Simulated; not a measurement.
`FC1(F)C[SiH2]1`, relaxed with RKS PBE-D4/def2-SVP from a rough embedded geometry. The force threshold is 0.03 eV/Å; the program also tests the step.

Charge 0, multiplicity 1.

Start:

```xyz
9

F    -0.967    1.869    0.139
C    -0.349    0.686   -0.415
F    -0.449    0.919   -1.787
C    -0.943   -0.562    0.041
Si    1.208    0.175    0.208
H    -1.107   -0.772    1.083
H    -0.689   -1.471   -0.551
H     1.907   -0.902   -0.463
H     1.388    0.057    1.744
```

```csv
step,energy (eV),largest force (eV/Å),largest move (Å)
1,-15427.4847,5.613,0.000
2,-15428.0859,3.028,0.147
3,-15428.4709,1.706,0.197
4,-15428.7582,1.247,0.200
5,-15428.8255,0.471,0.058
6,-15428.8439,0.089,0.036
7,-15428.8450,0.034,0.020
8,-15428.8451,0.014,0.006
```

End:

```xyz
9

F    -0.996    1.775    0.186
C    -0.375    0.732   -0.432
F    -0.484    0.874   -1.782
C    -0.693   -0.646    0.116
Si    1.128   -0.131    0.353
H    -1.358   -0.663    0.998
H    -0.936   -1.412   -0.642
H     2.149   -0.778   -0.525
H     1.565    0.250    1.730
```

Hardware: 2 threads of an Arm Neoverse V2 on a shared host. Wall time 15 s, peak host memory 0.13 GiB.
